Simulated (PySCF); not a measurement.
## Ionisation energy of Cf⁷³⁺ by level of theory

Cf⁷³⁺ [Ar] 3d7 (4F) → Cf⁷⁴⁺ [Ar] 3d6 (5D), as a difference of total energies. Computed with PySCF 2.14 in an even-tempered Gaussian basis (17 s from 24 bohr⁻², ratio 2.5; 13 p from 31 bohr⁻², ratio 2.5; 7 d from 31 bohr⁻², ratio 2.5; 4 f from 120 bohr⁻², ratio 2.7; 3 g from 180 bohr⁻², ratio 2.7), with scalar relativity by spin-free X2C-1e. Correlated levels: outer shells: [Ne] frozen; virtual orbitals above 40 to 60 times the deepest correlated orbital energy dropped. The calculations carry no spin-orbit coupling.

| method | ionisation energy (eV) |
| --- | --- |
| UHF | 9388.0 |
| LDA | 9385.2 |
| PBE | 9387.5 |
| PBE0 | 9388.2 |
| r2SCAN | 9390.6 |
| TPSSh | 9387.9 |
| BHandHLYP | 9388.9 |
| MP2 (outer shells) | 9389.3 |
| SCS-MP2 (outer shells) | 9389.4 |

Spin-orbit coupling is strong in these open shells (close to jj coupling). The scalar numbers leave it out and a first-order estimate fails, so it can dominate the gap to the real levels.

Breit and QED terms and the two-electron picture change are absent.

For comparison: 9290 ± 90 eV (theoretical estimate listed by NIST; NIST Atomic Spectra Database, ionization energies).
